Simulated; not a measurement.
Cr(tmeda)(hfac)2 (C16H18CrF12N2O4). Charge 0, multiplicity 5. Geometry r2SCAN-D4/def2-SVP; atoms count from 1.

```xyz
53

Cr    0.193    0.005    0.087
N     1.126   -1.604   -1.034
C     0.511   -2.909   -0.732
C     1.025   -1.356   -2.486
C     2.535   -1.544   -0.583
C     2.614   -1.336    0.922
N     1.953   -0.069    1.315
C     2.822    1.099    1.064
C     1.592   -0.080    2.747
H     1.012   -3.710   -1.307
H    -0.550   -2.876   -1.017
H     0.560   -3.132    0.340
H     1.547   -2.151   -3.049
H     1.451   -0.374   -2.723
H    -0.038   -1.344   -2.766
H     3.009   -0.702   -1.109
H     3.079   -2.465   -0.872
H     3.669   -1.345    1.257
H     2.097   -2.154    1.448
H     3.708    1.055    1.724
H     2.249    2.012    1.276
H     3.131    1.139    0.014
H     2.504   -0.136    3.370
H     1.045    0.846    2.974
H     0.934   -0.931    2.959
O    -1.401   -0.055   -1.032
C    -2.572   -0.360   -0.605
C    -3.678    0.166   -1.507
F    -3.585   -0.389   -2.728
F    -3.567    1.492   -1.658
F    -4.900   -0.101   -1.028
C    -2.879   -1.115    0.532
C    -1.870   -1.574    1.382
C    -2.174   -2.582    2.475
F    -1.688   -2.172    3.657
F    -1.573   -3.759    2.189
F    -3.482   -2.816    2.619
O    -0.625   -1.265    1.331
H    -3.917   -1.372    0.740
O     1.079    1.232   -1.124
C     0.558    2.379   -1.456
C     1.181    2.957   -2.701
F     1.088    2.095   -3.736
F     2.499    3.185   -2.514
F     0.618    4.111   -3.079
C    -0.466    3.036   -0.778
C    -0.971    2.530    0.429
C    -2.211    3.115    1.062
F    -3.199    2.195    1.093
F    -2.674    4.186    0.401
F    -1.985    3.484    2.334
O    -0.488    1.518    1.087
H    -0.896    3.942   -1.203
```

Single mean-field runs in def2-SVP are fitted with def2-universal-jkfit. At PBE0-D4/def2-SVP a triplet of charge 0 lies 0.35 eV below the quintet, each at its own geometry.

(1) Estimate the Mulliken populations of the heavy atoms from the PBE0/def2-SVP orbitals of the program.

(2) Where does the spin sit?

(3) And the Mayer bond orders between heavy atoms (over 0.3)?

Answers

(1) 
| atom | charge (e) | spin (α − β) | d electrons |
| --- | --- | --- | --- |
| Cr1 | 0.77 | 3.29 | 4.32 |
| N2 | -0.54 | -0.04 | – |
| C3 | 0.07 | 0.00 | – |
| C4 | 0.07 | 0.00 | – |
| C5 | 0.10 | 0.00 | – |
| C6 | 0.09 | 0.00 | – |
| N7 | -0.54 | -0.05 | – |
| C8 | 0.07 | 0.00 | – |
| C9 | 0.07 | 0.00 | – |
| O26 | -0.39 | -0.02 | – |
| C27 | 0.09 | 0.12 | – |
| C28 | 0.62 | -0.01 | – |
| F29 | -0.18 | 0.00 | – |
| F30 | -0.16 | 0.00 | – |
| F31 | -0.18 | 0.00 | – |
| C32 | -0.09 | -0.05 | – |
| C33 | 0.10 | 0.12 | – |
| C34 | 0.61 | 0.00 | – |
| F35 | -0.17 | 0.00 | – |
| F36 | -0.19 | 0.00 | – |
| F37 | -0.17 | 0.00 | – |
| O38 | -0.42 | -0.01 | – |
| O40 | -0.47 | 0.05 | – |
| C41 | 0.07 | 0.35 | – |
| C42 | 0.60 | -0.01 | – |
| F43 | -0.19 | 0.01 | – |
| F44 | -0.20 | 0.01 | – |
| F45 | -0.18 | 0.00 | – |
| C46 | -0.08 | -0.18 | – |
| C47 | 0.04 | 0.38 | – |
| C48 | 0.61 | -0.01 | – |
| F49 | -0.19 | 0.01 | – |
| F50 | -0.18 | 0.00 | – |
| F51 | -0.19 | 0.01 | – |
| O52 | -0.44 | 0.02 | – |
Mulliken values depend strongly on the basis.

(2) Summed by element: Cr 3.29, N -0.10, C 0.73, H 0.01, O 0.04, F 0.04, of 4 unpaired in all. Largest on single atoms: Cr1 3.29, C47 0.38, C41 0.35.

(3) Cr1–N2 0.43 (2.17 Å); Cr1–N7 0.47 (2.15 Å); Cr1–O26 0.59 (1.95 Å); Cr1–O38 0.55 (1.96 Å); Cr1–O40 0.66 (1.94 Å); Cr1–O52 0.70 (1.94 Å); N2–C3 0.91 (1.47 Å); N2–C4 0.91 (1.48 Å); N2–C5 0.91 (1.48 Å); C5–C6 1.08 (1.52 Å); C6–N7 0.91 (1.48 Å); N7–C8 0.90 (1.48 Å); N7–C9 0.91 (1.48 Å); O26–C27 1.39 (1.28 Å); C27–C28 0.94 (1.52 Å); C27–C32 1.32 (1.40 Å); C28–F29 1.12 (1.35 Å); C28–F30 1.13 (1.34 Å); C28–F31 1.12 (1.34 Å); C32–C33 1.35 (1.40 Å); C33–C34 0.95 (1.52 Å); C33–O38 1.37 (1.28 Å); C34–F35 1.12 (1.34 Å); C34–F36 1.11 (1.35 Å); C34–F37 1.13 (1.34 Å); O40–C41 1.22 (1.30 Å); C41–C42 0.98 (1.51 Å); C41–C46 1.38 (1.39 Å); C42–F43 1.09 (1.35 Å); C42–F44 1.11 (1.35 Å); C42–F45 1.12 (1.34 Å); C46–C47 1.31 (1.40 Å); C47–C48 0.98 (1.51 Å); C47–O52 1.24 (1.30 Å); C48–F49 1.09 (1.35 Å); C48–F50 1.12 (1.34 Å); C48–F51 1.12 (1.34 Å).
